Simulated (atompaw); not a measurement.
## manganese: PAW (atompaw) pseudisation with LDA (PW92), scalar-relativistic reference atom.

```
Element                 : Mn
Generator               : atompaw 4.2.0.5
Type                    : PAW
Functional              : LDA (PW92)
Relativity              : scalar-relativistic
Frozen core             : [Ne]
Valence charge          : 15
Reference configuration : 3s2 3p6 3d5 4s1.5 4p0 (charge +0.5)
Partial waves           : 3s (bound): rc 1.05 bohr; 4s (bound): rc 1.40 bohr; 3p (bound): rc 1.00 bohr; 4p (bound, empty): rc 2.20 bohr; 3d (bound): rc 2.20 bohr; 3d channel at -0.35 Ry: rc 2.20 bohr
Local potential         : ultrasoft scheme with l = 3 at 0 Ry, radius 1.50 bohr
Core correction         : smooth core density matched at 1.90 bohr
Augmentation charge     : besselshape compensation charge, radius 1.95 bohr; PAW radius 2.20 bohr; waves and projectors: custom polynom vanderbiltortho
```

All-electron outer shells of the reference configuration (LDA (PW92), scalar-relativistic, ld1.x):

```
shell  level (eV)  outermost node (bohr)  outermost maximum (bohr)
   2p     -633.68                      –                      0.19
   3s      -89.37                   0.34                      0.74
   3p      -58.46                   0.31                      0.75
   3d      -10.93                      –                      0.75
   4s       -8.61                   1.05                      2.41
   4p       -4.29                   1.15                      3.10
```

Results:

- Cutoffs needed: 70 Ry and 110 Ry (the cutoffs (Ry, on a coarse ladder) from which the occupation-weighted sum of valence levels, in a spherical-Bessel basis at the reference potential, stays within 10 and 1 mRy of its value at 400 Ry)
- Ghost test: no extra level below or beside the all-electron valence levels (s, p, d, f tested) (spherical-Bessel basis up to 400 Ry, 20 bohr box)
- Lowest eigenvalue of the overlap operator: 0.45 (s channel)
- Overlap eigenvalues printed by atompaw (projector basis): 0.363, 0.531, 0.873, 71.8, 771, 2.72e+03
- Share of each valence orbital outside the PAW sphere: 3s 0 %, 4s 73 %, 3p 1 %, 4p 89 %, 3d 9 %

Generation and tests took about 2.2 s on one core of a shared server CPU.
